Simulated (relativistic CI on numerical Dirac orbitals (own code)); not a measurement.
**Inner-shell lines of Sn XX**

These numbers are calculated, not measured: Dirac-Coulomb-Breit CI, KLI orbitals optimised for each configuration, model QED (radiative potential, 1s self-energy scaled to tabulated hydrogen-like ionisation energies), unscaled Slater integrals (own radial code, finite nucleus).

Configuration list (outside the closed core [Ne] 3s2 3d10): 3p6 4s2 4p, 3p5 4s2 4p 4d, 3p5 4s2 4p 5s, 3p5 4s2 4p 5d, 3p6 4s 4p2, 3p5 4s 4p2 5s. Levels of other configurations are missing.

The table holds the strongest lines. The upper levels have an inner-shell vacancy. Auger decay, open to those above the ionisation limit, is not computed, and radiative decays to configurations outside the model are missing too. Absolute energies can be off by a few tenths of a per cent, so close lines can change order. LS names give the leading component, which can be well under half, for lower levels too. Brackets number the levels in order of energy.

| λ (Å) | Upper | Lower | A (s⁻¹) | gA (s⁻¹) |
| --- | --- | --- | --- | --- |
| 16.0188 | 3p5 4s2 4p 4d 2D_5/2 [29] | 3p6 4s2 4p 2P°_3/2 [2] | 1.23e+12 | 7.41e+12 |
| 15.988 | 3p5 4s2 4p 4d 2D_5/2 [33] | 3p6 4s2 4p 2P°_3/2 [2] | 1.77e+12 | 1.06e+13 |
| 15.9825 | 3p5 4s2 4p 4d 2D_3/2 [18] | 3p6 4s2 4p 2P°_1/2 [1] | 2.54e+12 | 1.02e+13 |
| 15.969 | 3p5 4s2 4p 4d 4P_5/2 [35] | 3p6 4s2 4p 2P°_3/2 [2] | 1.18e+12 | 7.10e+12 |
| 15.9625 | 3p5 4s2 4p 4d 4P_1/2 [19] | 3p6 4s2 4p 2P°_1/2 [1] | 1.92e+12 | 3.83e+12 |
| 15.9436 | 3p5 4s2 4p 4d 2D_3/2 [20] | 3p6 4s2 4p 2P°_1/2 [1] | 2.80e+12 | 1.12e+13 |
| 15.9262 | 3p5 4s2 4p 4d 4D_5/2 [39] | 3p6 4s2 4p 2P°_3/2 [2] | 8.94e+11 | 5.36e+12 |
| 15.9074 | 3p5 4s2 4p 4d 2P_1/2 [24] | 3p6 4s2 4p 2P°_1/2 [1] | 4.91e+12 | 9.82e+12 |
| 15.9033 | 3p5 4s2 4p 4d 2P_3/2 [42] | 3p6 4s2 4p 2P°_3/2 [2] | 3.02e+12 | 1.21e+13 |
| 15.8891 | 3p5 4s2 4p 4d 2S_1/2 [43] | 3p6 4s2 4p 2P°_3/2 [2] | 4.08e+12 | 8.16e+12 |
| 15.8755 | 3p5 4s2 4p 4d 2D_5/2 [44] | 3p6 4s2 4p 2P°_3/2 [2] | 1.19e+12 | 7.14e+12 |
| 15.8521 | 3p5 4s2 4p 4d 2D_3/2 [45] | 3p6 4s2 4p 2P°_3/2 [2] | 2.71e+12 | 1.09e+13 |
| 15.7814 | 3p5 4s2 4p 4d 2S_1/2 [46] | 3p6 4s2 4p 2P°_3/2 [2] | 2.61e+12 | 5.22e+12 |
| 15.6825 | 3p5 4s2 4p 4d 2D_5/2 [52] | 3p6 4s2 4p 2P°_3/2 [2] | 5.75e+11 | 3.45e+12 |
| 15.5071 | 3p5 4s2 4p 4d 2D_3/2 [51] | 3p6 4s2 4p 2P°_1/2 [1] | 8.27e+11 | 3.31e+12 |
| 15.2107 | 3p5 4s2 4p 4d 2D_5/2 [59] | 3p6 4s2 4p 2P°_3/2 [2] | 1.22e+12 | 7.32e+12 |
| 15.1528 | 3p5 4s2 4p 4d 2P_3/2 [63] | 3p6 4s2 4p 2P°_3/2 [2] | 9.12e+11 | 3.65e+12 |
| 15.1526 | 3p5 4s2 4p 4d 2D_3/2 [54] | 3p6 4s2 4p 2P°_1/2 [1] | 2.93e+12 | 1.17e+13 |
| 15.0839 | 3p5 4s2 4p 4d 4P_1/2 [69] | 3p6 4s2 4p 2P°_3/2 [2] | 3.19e+12 | 6.37e+12 |
| 15.0743 | 3p5 4s2 4p 4d 4P_3/2 [70] | 3p6 4s2 4p 2P°_3/2 [2] | 1.98e+12 | 7.93e+12 |
| 15.0707 | 3p5 4s2 4p 4d 2D_5/2 [71] | 3p6 4s2 4p 2P°_3/2 [2] | 7.61e+11 | 4.56e+12 |
| 15.0544 | 3p5 4s2 4p 4d 2P_1/2 [58] | 3p6 4s2 4p 2P°_1/2 [1] | 3.28e+12 | 6.56e+12 |
| 14.9149 | 3p5 4s2 4p 4d 2D_5/2 [75] | 3p6 4s2 4p 2P°_3/2 [2] | 1.04e+12 | 6.22e+12 |
| 12.8454 | 3p5 4s2 4p 5d 2P_1/2 [125] | 3p6 4s2 4p 2P°_1/2 [1] | 3.75e+12 | 7.49e+12 |
| 12.8446 | 3p5 4s2 4p 5d 2D_5/2 [160] | 3p6 4s2 4p 2P°_3/2 [2] | 2.16e+12 | 1.29e+13 |
| 12.8445 | 3p5 4s2 4p 5d 2P_3/2 [161] | 3p6 4s2 4p 2P°_3/2 [2] | 3.37e+12 | 1.35e+13 |
| 12.8444 | 3p5 4s2 4p 5d 2D_3/2 [127] | 3p6 4s2 4p 2P°_1/2 [1] | 2.75e+12 | 1.10e+13 |
| 12.8377 | 3p5 4s2 4p 5d 2S_1/2 [162] | 3p6 4s2 4p 2P°_3/2 [2] | 1.87e+12 | 3.74e+12 |
| 12.8236 | 3p5 4s2 4p 5d 4P_1/2 [165] | 3p6 4s2 4p 2P°_3/2 [2] | 1.97e+12 | 3.94e+12 |
| 12.8024 | 3p5 4s2 4p 5d 2D_5/2 [170] | 3p6 4s2 4p 2P°_3/2 [2] | 6.22e+11 | 3.73e+12 |
| 12.3061 | 3p5 4s2 4p 5d 2D_3/2 [215] | 3p6 4s2 4p 2P°_3/2 [2] | 9.03e+11 | 3.61e+12 |
| 12.3045 | 3p5 4s2 4p 5d 4F_3/2 [197] | 3p6 4s2 4p 2P°_1/2 [1] | 1.19e+12 | 4.77e+12 |
| 12.2983 | 3p5 4s2 4p 5d 2P_1/2 [198] | 3p6 4s2 4p 2P°_1/2 [1] | 1.89e+12 | 3.77e+12 |
| 12.2977 | 3p5 4s2 4p 5d 4P_5/2 [217] | 3p6 4s2 4p 2P°_3/2 [2] | 8.39e+11 | 5.03e+12 |
| 12.2778 | 3p5 4s2 4p 5d 2D_5/2 [225] | 3p6 4s2 4p 2P°_3/2 [2] | 6.94e+11 | 4.16e+12 |

The calculation behind this needed 0.3 s (wall time) on one thread (processor not recorded).
